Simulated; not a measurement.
Correlation energies from several functionals, in hartree. Species: Al+ [Ne] 3s2; Ba [Xe] 6s2; Se+ [Ar] 3d10 4s2 4p3; Lr2+ [Rn] 5f14 7s1; Cs+ [Xe]. Method: non-relativistic Kohn-Sham, LDA (Slater exchange, Perdew-Wang correlation), spin-polarised, spherical densities, point nucleus; computed with a radial shooting solver on a logarithmic mesh with Libxc functionals. Every spin shell is full or empty, so the densities are truly spherical. Functionals are evaluated on that one density, not self-consistently.

| functional | Al+ | Ba | Se+ | Lr2+ | Cs+ |
|---|---|---|---|---|---|
| PW92 | -0.93042 | -5.3565 | -2.9850 | -11.006 | -5.2402 |
| VWN5 | -0.93481 | -5.3789 | -2.9994 | -11.049 | -5.2625 |
| Chachiyo | -0.91308 | -5.2882 | -2.9396 | -10.897 | -5.1730 |
| LYP | -0.48179 | -2.8333 | -1.5829 | -5.6505 | -2.7719 |
| AM05 | -0.83711 | -4.9952 | -2.7575 | -10.431 | -4.8886 |
| OP (B88) | -0.46337 | -2.7463 | -1.5221 | -5.5732 | -2.6954 |
| TPSS | -0.42664 | -3.0102 | -1.5879 | -6.6245 | -2.9493 |
| revTPSS | -0.43950 | -3.0483 | -1.6122 | -6.6694 | -2.9839 |
| SCAN | -0.42628 | -3.0190 | -1.5940 | -6.7003 | -2.9386 |
| r2SCAN | -0.42978 | -3.0382 | -1.6063 | -6.7034 | -2.9578 |
| B95 | -0.49467 | -3.6878 | -1.9030 | -8.3101 | -3.6074 |
| Tao-Mo | -0.38208 | -2.9093 | -1.5132 | -6.5128 | -2.8500 |

Timing: 5 timed runs behind this took 0.17 to 0.52 s of wall time each (median 0.3 s), on one thread (processor not recorded).
